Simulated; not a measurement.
Input (B3LYP-D3(BJ)/def2-TZVP):

Input:
```yaml
crystal:
  periodic: [false, false, false]
  atoms:
    - {symbol: B, position_ang: [-0.20735371, 0.43173316, 0.03310848]}
    - {symbol: Cl, position_ang: [1.35993455, -0.11677943, 0.00232852]}
    - {symbol: H, position_ang: [-1.12343083, -0.29133800, -0.05046268]}
basis:
  gaussian:
    orbitals: def2-TZVP
hamiltonian:
  xc: b3lyp
  dispersion: d3bj
magnetization: {spin_polarized: true, initial_magnetization: 1}
relax: {f_tol: 0.002, max_steps: 150}
```

Output:

```
Functional definition: B3LYP
integrals: 0.01 GiB planned
476 factors; their error is unknown
mean field: 0.19 GiB planned
mean field evaluation 1: about -13213.6570 eV, gradient 1.3e1 eV
mean field evaluation 2: about -13213.5181 eV, gradient 1.4e1 eV
mean field evaluation 4: about -13214.7470 eV, gradient 6.8e-1 eV
mean field evaluation 8: about -13214.7776 eV, gradient 1.8e-2 eV
mean field evaluation 16: about -13214.7776 eV, gradient 1.3e-5 eV
mean field -13214.77760655 eV, -485.6341197427 hartree, gradient 1.3e-5 eV, S^2 0.752211; 0 other end points of the search recorded, 0 dependent functions left out
the calculation of the forces begins
reference -13214.77780539 eV, -485.6341270499 hartree; 12, 11 occupied and 62, 63 virtual orbitals, 476 factors
relax step   1: F+E_penalty+E_count = -13214.84586286 eV  Δ(F+E_penalty+E_count) = +0.000e0 eV  max|allowed force component| = 1.543e0 eV/Å  Δτ_max = 0.0000 Å  (30 SCF iters, accepted)
these checks for a lower state are left out or cut short: starts, cluster_reference, orbital_swaps, neighbouring_geometries, increment
integrals: 0.01 GiB planned
476 factors; their error is unknown
mean field: 0.19 GiB planned
mean field -13214.81302866 eV, -485.6354214813 hartree, gradient 8.1e-6 eV, S^2 0.752200; 0 other end points of the search recorded, 0 dependent functions left out
the calculation of the forces begins
reference -13214.81322852 eV, -485.6354288260 hartree; 12, 11 occupied and 62, 63 virtual orbitals, 476 factors
relax step   2: F+E_penalty+E_count = -13214.88107536 eV  Δ(F+E_penalty+E_count) = -3.521e-2 eV  max|allowed force component| = 8.290e-1 eV/Å  Δτ_max = 0.0266 Å  (33 SCF iters, accepted)
these checks for a lower state are left out or cut short: starts, cluster_reference, orbital_swaps, neighbouring_geometries, increment
integrals: 0.01 GiB planned
476 factors; their error is unknown
mean field: 0.19 GiB planned
mean field evaluation 32: about -13214.8270 eV, gradient 8.1e-6 eV
mean field -13214.82699226 eV, -485.6359346342 hartree, gradient 8.1e-6 eV, S^2 0.752194; 0 other end points of the search recorded, 0 dependent functions left out
the calculation of the forces begins
reference -13214.82719294 eV, -485.6359420091 hartree; 12, 11 occupied and 62, 63 virtual orbitals, 476 factors
relax step   3: F+E_penalty+E_count = -13214.89486039 eV  Δ(F+E_penalty+E_count) = -1.379e-2 eV  max|allowed force component| = 1.148e-1 eV/Å  Δτ_max = 0.0220 Å  (33 SCF iters, accepted)
these checks for a lower state are left out or cut short: starts, cluster_reference, orbital_swaps, neighbouring_geometries, increment
integrals: 0.01 GiB planned
476 factors; their error is unknown
mean field: 0.19 GiB planned
mean field -13214.82752951 eV, -485.6359543776 hartree, gradient 2.7e-5 eV, S^2 0.752196; 0 other end points of the search recorded, 0 dependent functions left out
the calculation of the forces begins
reference -13214.82773016 eV, -485.6359617515 hartree; 12, 11 occupied and 62, 63 virtual orbitals, 476 factors
relax step   4: F+E_penalty+E_count = -13214.89540345 eV  Δ(F+E_penalty+E_count) = -5.431e-4 eV  max|allowed force component| = 2.079e-2 eV/Å  Δτ_max = 0.0050 Å  (32 SCF iters, accepted)
these checks for a lower state are left out or cut short: starts, cluster_reference, orbital_swaps, neighbouring_geometries, increment
integrals: 0.01 GiB planned
476 factors; their error is unknown
mean field: 0.19 GiB planned
mean field -13214.82754909 eV, -485.6359550972 hartree, gradient 2.2e-5 eV, S^2 0.752198; 0 other end points of the search recorded, 0 dependent functions left out
the calculation of the forces begins
reference -13214.82774970 eV, -485.6359624697 hartree; 12, 11 occupied and 62, 63 virtual orbitals, 476 factors
relax step   5: F+E_penalty+E_count = -13214.89543221 eV  Δ(F+E_penalty+E_count) = -2.875e-5 eV  max|allowed force component| = 1.937e-3 eV/Å  Δτ_max = 0.0017 Å  (26 SCF iters, accepted)
integrals: 0.01 GiB planned
476 factors; their error is unknown
mean field: 0.19 GiB planned
mean field evaluation 64: about -13214.8275 eV, gradient 1.3e-5 eV
mean field -13214.82754909 eV, -485.6359550972 hartree, gradient 2.2e-5 eV, S^2 0.752198; 1 other end points of the search recorded, 0 dependent functions left out
the calculation of the forces begins
reference -13214.82774970 eV, -485.6359624697 hartree; 12, 11 occupied and 62, 63 virtual orbitals, 476 factors
Total energy: -13214.89563282 eV, -485.6384571282 hartree
Atom 0 at    -0.219012     0.431367     0.032905 Å, force     0.001937     0.000694     0.000095 eV/Å
Atom 1 at     1.407855    -0.116421     0.003054 Å, force    -0.001443     0.000193    -0.000002 eV/Å
Atom 2 at    -1.159693    -0.291330    -0.050985 Å, force    -0.000494    -0.000887    -0.000093 eV/Å
Dipole moment:    -0.027139    -0.099581    -0.010082 e Å
```

It need not be the lowest isomer of its formula.
